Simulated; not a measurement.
Ra19+, configuration [Xe] 4f14 5d1.

Calculated with a radial shooting solver on a logarithmic mesh with Libxc functionals: Dirac Kohn-Sham, relativistic LDA (MacDonald-Vosko exchange, VWN5 correlation), spin-unpolarised, spherical densities, finite nucleus; open shells fill j = l - 1/2 first; Fermi nuclear charge, rms radius 5.7211 fm.

Energy parts (hartree):
total: -24843.6852
kinetic: 29614.5086
electron-nucleus: -62431.8646
Hartree: 8328.7256
exchange-correlation: -355.0548

Orbitals (lengths in bohr, moments of r in powers of bohr):
orbital  occ.  eigenvalue (hartree)      <r>  <1/r>  small-component weight
1s1/2       2             -3804.400  0.01464  112.8                1.14e-01
2s1/2       2             -711.6495  0.06073  28.27                2.66e-02
2p1/2       2             -686.6650  0.04943  28.23                2.68e-02
2p3/2       4             -575.3408  0.05906  21.58                2.31e-02
3s1/2       2             -187.7451   0.1578  10.35                9.10e-03
3p1/2       2             -176.2499   0.1484  10.26                9.06e-03
3p3/2       4             -150.8442   0.1658  8.507                7.97e-03
3d3/2       4             -132.1180   0.1432  8.418                7.87e-03
3d5/2       6             -126.8082   0.1485  8.046                7.59e-03
4s1/2       2             -56.95072   0.3439  4.440                3.26e-03
4p1/2       2             -51.80495   0.3427  4.336                3.17e-03
4p3/2       4             -45.27239   0.3777  3.729                2.74e-03
4d3/2       4             -36.90919   0.3756  3.554                2.55e-03
4d5/2       6             -35.67968   0.3863  3.424                2.45e-03
4f5/2       6             -24.66444   0.3781  3.153                2.12e-03
4f7/2       8             -24.35203   0.3833  3.105                2.08e-03
5s1/2       2             -22.46593   0.7009  2.033                1.11e-03
5p1/2       2             -20.42890   0.7240  1.943                1.04e-03
5p3/2       4             -18.72356   0.7839  1.742                9.22e-04
5d3/2       1             -15.55194   0.8418  1.589                7.97e-04
5d5/2       0             -15.25190   0.8589  1.550                7.75e-04

The highest occupied level is 5d3/2 at -423.19 eV. The density falls to 0.001 e/bohr^3 at r = 1.78 bohr. For comparison, the ionisation energy in NIST's Atomic Spectra Database is 435 eV (theoretical). In exact Kohn-Sham theory the highest level is minus the ionisation energy, but local and semilocal functionals leave it too shallow, through self-interaction and a potential that decays too fast; potentials with the right tail come closer.

Beside tabulated values, note that spin-unpolarised runs miss the spin-polarisation part of the exchange energy of open shells.

Run time: the calculation behind this needed 0.21 s of wall time on one thread (processor not recorded).
